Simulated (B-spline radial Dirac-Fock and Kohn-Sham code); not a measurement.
**The K (1s) hole of fermium ions: width and yield against charge**

Method: independent-particle rates on relativistic LDA orbitals of the hole state (multipoles up to L = 3, Coulomb Auger matrix elements, transition energies from Dirac-Fock). Computed with a B-spline atomic structure program. Tabulated ground configurations, configuration averages; single configurations, so decays that open only by mixing (as 1s 2s² with 1s 2p² in Be-like ions) are missing and such tiny yields are far too low.

```
 ion  configuration  radiative (eV)  non-radiative (eV)  yield
  Fm  [Rn] 5f12 7s2             127                2.42  0.981
 Fm⁺  [Rn] 5f12 7s1             127                2.42  0.981
Fm²⁺      [Rn] 5f12             127                2.42  0.981
Fm³⁺      [Rn] 5f11             127                2.42  0.981
Fm⁴⁺      [Rn] 5f10             127                2.42  0.981
Fm⁵⁺       [Rn] 5f9             127                2.42  0.981
Fm⁶⁺       [Rn] 5f8             127                2.42  0.981
Fm⁷⁺       [Rn] 5f7             127                2.42  0.981
```
